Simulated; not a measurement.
Results of a calculation; reference values are marked as such.
Hs+, 107 electrons, occupied as [Rn] 5f14 6d5 7s2 (the NIST ground configuration).

Level of theory: scalar-relativistic Kohn-Sham, PBE, spin-polarised, spherical densities, finite nucleus; open shells are filled with parallel spins first (spin-orbit coupling, left out, can overturn this in heavy ions); Fermi nuclear charge, rms radius 5.97 fm (estimated from 0.836 A^(1/3) + 0.57 fm) (a radial shooting solver on a logarithmic mesh with Libxc functionals).

Energy parts (eV):
| part | energy |
|---|---|
| total | -1157162.34 |
| kinetic | 1486151.74 |
| electron-nucleus | -3042293.92 |
| Hartree | 416291.02 |
| exchange-correlation | -17311.18 |

Orbitals (lengths in bohr, moments of r in powers of bohr):
orbital  occ.  eigenvalue (eV)   <1/r>       <r^4>
1s up       1        -174134.5   170.6   7.843e-08
1s down     1        -174134.5   170.6   7.843e-08
2s up       1        -34826.70   40.31   9.793e-06
2s down     1        -34826.57   40.31   9.793e-06
2p up       3        -26837.78   29.84  0.00001107
2p down     3        -26837.65   29.84  0.00001107
3s up       1        -9239.460   14.50   0.0003466
3s down     1        -9239.414   14.50   0.0003466
3p up       3        -7095.356   11.65   0.0004873
3p down     3        -7095.309   11.65   0.0004873
3d up       5        -5688.852   10.56   0.0003890
3d down     5        -5688.760   10.56   0.0003890
4s up       1        -2585.112   6.352    0.006529
4s down     1        -2585.003   6.352    0.006529
4p up       3        -1890.090   5.268     0.01018
4p down     3        -1889.994   5.268     0.01018
4d up       5        -1354.280   4.727     0.01240
4d down     5        -1354.164   4.727     0.01240
4f up       7        -841.5508   4.376     0.01163
4f down     7        -841.4400   4.376     0.01162
5s up       1        -647.7040   2.989     0.09796
5s down     1        -647.4349   2.989     0.09799
5p up       3        -419.2665   2.477      0.1748
5p down     3        -419.0370   2.477      0.1747
5d up       5        -228.0689   2.104      0.3124
5d down     5        -227.8471   2.104      0.3110
5f up       7         -52.9189   1.624       1.029
5f down     7         -52.3604   1.633      0.9806
6s up       1        -114.8640   1.316       1.962
6s down     1        -113.6703   1.326       1.906
6p up       3         -57.7693   1.007       5.201
6p down     3         -55.4600   1.020       5.029
6d up       5         -15.2346  0.6599       32.10
6d down     0         -12.2668  0.6497       39.36
7s up       1         -16.5518  0.4939       80.71
7s down     1         -14.1760  0.4714       99.05
7p up       0          -7.5904  0.3370       365.1
7p down     0          -6.4495  0.3091       505.9

The highest occupied level is 7s down at -14.176 eV. For comparison, the ionisation energy in NIST's Atomic Spectra Database is 18.2 eV (semi-empirical). In exact Kohn-Sham theory the highest level is minus the ionisation energy, but local and semilocal functionals leave it too shallow, through self-interaction and a potential that decays too fast; potentials with the right tail come closer. Spin moment in Bohr magnetons: 5. The density falls to 0.001 e/bohr^3 at r = 4.29 bohr. The electron density at the nucleus is 2.821e+07 e/bohr^3 (large components only).

Cost: the calculation behind this took 0.35 s on one thread (processor not recorded).
